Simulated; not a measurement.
Coulomb parameter of the 5f shell of the curium ion Cm+ in the model configuration [Rn] 5f6 6d1 7s2, as a second difference U = [E(n + 1) + E(n - 1) - 2 E(n)] / (1)^2 with all orbitals relaxed. "Bare": the charge of the atom changes with n. "Screened": the 6d shell takes up the change at fixed total charge, which measures U(5f,5f) + U(6d,6d) - 2 U(5f,6d). All-electron calculation, scalar-relativistic Kohn-Sham, r2SCAN, spin-unpolarised, spherical densities, finite nucleus; meta-GGA in the generalised Kohn-Sham scheme; Fermi nuclear charge, rms radius 5.8153 fm. Program: a radial shooting solver on a logarithmic mesh with Libxc functionals.

| case | configuration | E - E(n) (eV) |
|---|---|---|
| start | [Rn] 5f6 6d1 7s2 | 0.000 |
| bare +1 | [Rn] 5f7 6d1 7s2 | -12.575 |
| bare -1 | [Rn] 5f5 6d1 7s2 | 25.585 |
| screened +1 | [Rn] 5f7 7s2 | -7.482 |
| screened -1 | [Rn] 5f5 6d2 7s2 | 10.385 |

U(bare) = 13.010 eV, U(screened by 6d) = 2.904 eV, against the Slater integral F0(5f,5f) = 21.182 eV with frozen orbitals.

Cost: 5 timed runs behind this needed 0.24 to 0.26 s of wall time each (median 0.24 s), on one thread of Intel Xeon Platinum 8259CL. The hosts were shared with other jobs, which can slow a run.
